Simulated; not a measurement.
A set of 12 reactions (redistribution), with CCSD(T)/CBS values in kJ/mol:

| reaction | ΔE |
| --- | --- |
| `N[SiH](Cl)BF` + `[AlH2][CH2]Cl` → `N[SiH](Cl)CCl` + `F[BH][AlH2]` | 5.0 |
| `C[SiH2][SiH2]F` + `F[SiH2]N[SiH3]` → `C[SiH2][SiH](F)[SiH3]` + `N[SiH2]F` | 52.9 |
| `C[SiH2]B(C)C` + `C[NH][InH][OH]` → `CB[SiH2]C` + `C[N](C)[InH][OH]` | 74.5 |
| `CC[SiH2][SnH3]` + `[CH3][AlH][CH2][TeH]` → `[CH3][AlH][SiH2][SnH3]` + `CCC[TeH]` | 46.4 |
| `[CH3][Al]([F])[SH]` + `[NH2][Ga]([F])[GeH3]` → `[CH3][Al]([F])[GeH3]` + `[NH2][Ga]([F])[SH]` | 50.3 |
| `[CH3][Al]([OH])[Br]` + `[CH3][In]([NH2])[CH2]F` → `[CH3][Al]([OH])[CH2]F` + `[CH3][In]([NH2])[Br]` | 7.5 |
| `CC[SiH2][SnH3]` + `FCN[SiH2]F` → `CC[SiH2][SiH2]F` + `FC[NH][SnH3]` | 108.8 |
| `[SiH3][SnH]([Cl])[Cl]` + `C[O][Al]([OH])[F]` → `C[O][Al]([OH])[SiH3]` + `[F][SnH]([Cl])[Cl]` | 157.0 |
| `[SiH3][SiH2]CS` + `F[SiH](Cl)[NH][GeH3]` → `F[SiH](Cl)[SiH2][SiH3]` + `SC[NH][GeH3]` | 146.8 |
| `NCB(O)[SeH]` + `C[SiH2]Br` → `CB(O)CN` + `[SeH][SiH2]Br` | -1.9 |
| `C#CC[SiH2]C` + `F[SiH2]C(F)Cl` → `C#CC[SiH3]` + `C[Si@H](F)[C@@H](F)Cl` | -12.4 |
| `[AlH2][CH2][GaH2]` + `C=C(N)[SiH2][SiH3]` → `C=[C](N)[AlH2]` + `[SiH3][SiH2][CH2][GaH2]` | 3.5 |

Gas-phase electronic energies from the program, PBE0-D4/def2-TZVP geometries. CCSD(T)/CBS is the MP2 limit (def2-TZVPP, def2-QZVPP) plus CCSD(T) − MP2 in def2-TZVPP, frozen cores. This one scheme is used for every species. Functionals use def2-TZVPP. B3LYP here is the variant with VWN-RPA as its local correlation; programs differ in this. def2 core potentials past Kr. For Br, Ga, Ge, In, Se, Sn, Te outer-core shells are correlated without core-valence functions, which leaves a few kJ/mol of doubt a bond. Scalar relativity is left out up to krypton. One conformer a species, not always the lowest. Close contacts that the SMILES don't draw, and that count in the energies: Te···Al 2.86 Å in `[CH3][AlH][CH2][TeH]`.

Task: Give the mean, mean absolute and largest difference (level minus CCSD(T)/CBS, kJ/mol) for: B3LYP-D4, ωB97X-V, ωB97M-V, B2PLYP, PBE, B3LYP, HF/def2-TZVPP, MP2/def2-TZVPP, SCS-MP2/def2-TZVPP, CCSD(T)/def2-TZVPP, MP2/def2-QZVPP, SCS-MP2/def2-QZVPP, HF/CBS(def2), CCSD/CBS(def2). (Estimate.)

Result: the program gave:
```json
{"level": "B3LYP-D4", "mean": "-2.0", "mean absolute": "2.6", "largest": "-10.5"}
{"level": "ωB97X-V", "mean": "-3.3", "mean absolute": "3.3", "largest": "-10.7"}
{"level": "ωB97M-V", "mean": "0.9", "mean absolute": "2.2", "largest": "4.7"}
{"level": "B2PLYP", "mean": "-0.3", "mean absolute": "1.6", "largest": "-4.9"}
{"level": "PBE", "mean": "-7.3", "mean absolute": "8.7", "largest": "-28.1"}
{"level": "B3LYP", "mean": "-2.7", "mean absolute": "4.1", "largest": "-10.6"}
{"level": "HF/def2-TZVPP", "mean": "-0.5", "mean absolute": "7.1", "largest": "-19.8"}
{"level": "MP2/def2-TZVPP", "mean": "4.1", "mean absolute": "4.3", "largest": "11.1"}
{"level": "SCS-MP2/def2-TZVPP", "mean": "2.3", "mean absolute": "3.4", "largest": "11.4"}
{"level": "CCSD(T)/def2-TZVPP", "mean": "-0.2", "mean absolute": "1.8", "largest": "-4.9"}
{"level": "MP2/def2-QZVPP", "mean": "4.3", "mean absolute": "4.3", "largest": "11.2"}
{"level": "SCS-MP2/def2-QZVPP", "mean": "2.5", "mean absolute": "3.1", "largest": "11.2"}
{"level": "HF/CBS(def2)", "mean": "-0.3", "mean absolute": "7.3", "largest": "-19.2"}
{"level": "CCSD/CBS(def2)", "mean": "0.3", "mean absolute": "1.6", "largest": "3.6"}
```

The largest T1 diagnostic in the set is 0.016, for `C[N](C)[InH][OH]` (customary mark 0.02).

CCSD(T)/CBS is a level of theory with its own doubt, and the functionals carry their triple-zeta basis error, so these figures describe this set and don't rank the functionals.

Wall-clock times of runs on species here (5 to 16 atoms): PBE0-D4/def2-TZVPP single point (47 runs), 1.2 to 13 s each on 2 to 4 threads, plus one NVIDIA H100 GPU for 3 of the runs; B97M-V/def2-TZVPP single point (25 runs), 1.9 to 20 s each on 2 to 4 threads, plus one NVIDIA H100 GPU for one of the runs; wB97M-V/def2-TZVPP single point (47 runs), 3 to 44 s each on 2 to 4 threads, plus one NVIDIA H100 GPU for 3 of the runs; MP2/def2-QZVPP single point (44 runs), 3.2 to 84 s each on 2 to 4 threads, plus one NVIDIA H100 GPU for 3 of the runs; PBE0-D4/def2-TZVP relaxation (47 runs), 7.5 s to 3.4 min each on 2 to 4 threads, plus one NVIDIA H100 GPU for 4 of the runs; CCSD(T)/def2-TZVPP single point (47 runs), 2 s to 16 min each on 2 to 4 threads, plus one NVIDIA H100 GPU for 6 of the runs. They ran on various AMD EPYC, Arm Neoverse and Intel Xeon processors (where recorded). Some hosts and some GPUs were shared with other jobs. The program was a development build.
